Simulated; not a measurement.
Naphthyltetrahydrothiophenium nonaflate, `CCCCOc1ccc([S+]2CCCC2)c2ccccc12.O=S(=O)([O-])C(F)(F)C(F)(F)C(F)(F)C(F)(F)F`. Total charge 0; triplet. Geometry r2SCAN-D4/def2-SVP, that of the neutral singlet; atoms count from 1.

Cartesian coordinates in Å:
```
C -0.530 2.140 6.777
C -1.012 2.214 5.333
C -0.820 0.900 4.580
C -1.289 0.982 3.143
O -1.068 -0.291 2.540
C -1.182 -0.416 1.211
C -1.753 0.546 0.385
C -1.760 0.351 -1.007
C -1.226 -0.794 -1.570
S -1.149 -0.982 -3.342
C -0.538 0.619 -4.040
C -1.632 1.109 -4.977
C -2.983 0.791 -4.335
C -2.907 -0.661 -3.871
C -0.669 -1.834 -0.757
C -0.109 -3.031 -1.271
C 0.439 -3.974 -0.426
C 0.463 -3.765 0.971
C -0.073 -2.611 1.505
C -0.652 -1.630 0.662
H -1.073 1.363 7.339
H 0.543 1.893 6.825
H -0.676 3.097 7.301
H -0.474 3.021 4.803
H -2.081 2.497 5.311
H -1.366 0.085 5.087
H 0.246 0.612 4.578
H -0.721 1.750 2.585
H -2.364 1.242 3.088
H -2.165 1.469 0.794
H -2.169 1.144 -1.637
H 0.436 0.401 -4.510
H -0.357 1.270 -3.173
H -1.548 0.598 -5.952
H -1.502 2.186 -5.168
H -3.168 1.461 -3.478
H -3.822 0.930 -5.036
H -3.081 -1.363 -4.702
H -3.569 -0.929 -3.036
H -0.070 -3.184 -2.350
H 0.883 -4.880 -0.847
H 0.917 -4.513 1.626
H -0.051 -2.424 2.580
O 1.330 -1.049 -2.717
S 2.636 -0.508 -3.216
O 3.804 -1.332 -2.897
O 2.546 0.072 -4.573
C 2.853 1.009 -2.133
F 4.120 1.444 -2.215
F 2.036 1.995 -2.601
C 2.486 0.867 -0.634
F 1.144 0.787 -0.519
F 2.883 2.011 -0.015
C 3.116 -0.310 0.148
F 2.517 -1.459 -0.189
F 4.430 -0.379 -0.123
C 2.979 -0.158 1.690
F 3.251 -1.329 2.266
F 3.822 0.754 2.163
F 1.730 0.196 2.031
```

Single mean-field runs in def2-SVP are fitted with def2-universal-jkfit. In the triplet geometry the species has come apart into loosely held pieces. At PBE0-D4/def2-SVP a singlet of charge 0 lies 2.83 eV below the triplet at the same geometry.

Estimate the Mulliken populations of the heavy atoms from the PBE0/def2-SVP orbitals of the program.


```json
{"atom": "C1", "charge (e)": "-0.06", "spin (α − β)": "0.00"}
{"atom": "C2", "charge (e)": "-0.14", "spin (α − β)": "0.00"}
{"atom": "C3", "charge (e)": "-0.07", "spin (α − β)": "0.00"}
{"atom": "C4", "charge (e)": "0.14", "spin (α − β)": "-0.01"}
{"atom": "O5", "charge (e)": "-0.32", "spin (α − β)": "0.10"}
{"atom": "C6", "charge (e)": "0.21", "spin (α − β)": "0.48"}
{"atom": "C7", "charge (e)": "-0.06", "spin (α − β)": "0.00"}
{"atom": "C8", "charge (e)": "-0.05", "spin (α − β)": "0.31"}
{"atom": "C9", "charge (e)": "-0.05", "spin (α − β)": "0.57"}
{"atom": "S10", "charge (e)": "0.16", "spin (α − β)": "-0.01"}
{"atom": "C11", "charge (e)": "-0.11", "spin (α − β)": "0.04"}
{"atom": "C12", "charge (e)": "-0.08", "spin (α − β)": "0.00"}
{"atom": "C13", "charge (e)": "-0.08", "spin (α − β)": "0.00"}
{"atom": "C14", "charge (e)": "-0.11", "spin (α − β)": "0.03"}
{"atom": "C15", "charge (e)": "0.08", "spin (α − β)": "-0.17"}
{"atom": "C16", "charge (e)": "0.00", "spin (α − β)": "0.35"}
{"atom": "C17", "charge (e)": "-0.01", "spin (α − β)": "-0.01"}
{"atom": "C18", "charge (e)": "0.01", "spin (α − β)": "0.18"}
{"atom": "C19", "charge (e)": "-0.02", "spin (α − β)": "0.27"}
{"atom": "C20", "charge (e)": "-0.05", "spin (α − β)": "-0.11"}
{"atom": "O44", "charge (e)": "-0.58", "spin (α − β)": "0.01"}
{"atom": "S45", "charge (e)": "0.93", "spin (α − β)": "0.00"}
{"atom": "O46", "charge (e)": "-0.48", "spin (α − β)": "0.00"}
{"atom": "O47", "charge (e)": "-0.51", "spin (α − β)": "0.00"}
{"atom": "C48", "charge (e)": "0.31", "spin (α − β)": "0.00"}
{"atom": "F49", "charge (e)": "-0.18", "spin (α − β)": "0.00"}
{"atom": "F50", "charge (e)": "-0.21", "spin (α − β)": "0.00"}
{"atom": "C51", "charge (e)": "0.32", "spin (α − β)": "0.00"}
{"atom": "F52", "charge (e)": "-0.18", "spin (α − β)": "0.00"}
{"atom": "F53", "charge (e)": "-0.21", "spin (α − β)": "0.00"}
{"atom": "C54", "charge (e)": "0.28", "spin (α − β)": "0.00"}
{"atom": "F55", "charge (e)": "-0.16", "spin (α − β)": "0.00"}
{"atom": "F56", "charge (e)": "-0.17", "spin (α − β)": "0.00"}
{"atom": "C57", "charge (e)": "0.56", "spin (α − β)": "0.00"}
{"atom": "F58", "charge (e)": "-0.17", "spin (α − β)": "0.00"}
{"atom": "F59", "charge (e)": "-0.16", "spin (α − β)": "0.00"}
{"atom": "F60", "charge (e)": "-0.18", "spin (α − β)": "0.00"}
```
Mulliken values depend strongly on the basis.

Where does the spin sit?

Summed by element: C 1.94, O 0.12, S -0.01, H -0.05, F 0.00, of 2 unpaired in all. Largest on single atoms: C9 0.57, C6 0.48, C16 0.35.

And the Mayer bond orders between heavy atoms (over 0.3)?

C1–C2 1.10 (1.52 Å); C2–C3 1.06 (1.53 Å); C3–C4 1.07 (1.51 Å); C4–O5 0.91 (1.43 Å); O5–C6 1.20 (1.34 Å); C6–C7 1.17 (1.39 Å); C6–C20 1.13 (1.43 Å); C7–C8 1.51 (1.41 Å); C8–C9 1.07 (1.38 Å); C9–S10 0.98 (1.78 Å); C9–C15 1.28 (1.43 Å); S10–C11 0.87 (1.85 Å); S10–C14 0.88 (1.86 Å); C11–C12 1.04 (1.52 Å); C12–C13 1.05 (1.53 Å); C13–C14 1.04 (1.53 Å); C15–C16 1.31 (1.42 Å); C15–C20 1.28 (1.43 Å); C16–C17 1.32 (1.38 Å); C17–C18 1.44 (1.41 Å); C18–C19 1.21 (1.38 Å); C19–C20 1.41 (1.42 Å); O44–S45 1.43 (1.50 Å); S45–O46 1.66 (1.46 Å); S45–O47 1.56 (1.48 Å); S45–C48 0.78 (1.88 Å); C48–F49 1.09 (1.34 Å); C48–F50 1.02 (1.36 Å); C48–C51 0.90 (1.55 Å); C51–F52 1.06 (1.35 Å); C51–F53 1.05 (1.36 Å); C51–C54 0.87 (1.55 Å); C54–F55 1.08 (1.34 Å); C54–F56 1.08 (1.34 Å); C54–C57 0.90 (1.56 Å); C57–F58 1.14 (1.33 Å); C57–F59 1.15 (1.33 Å); C57–F60 1.08 (1.34 Å).
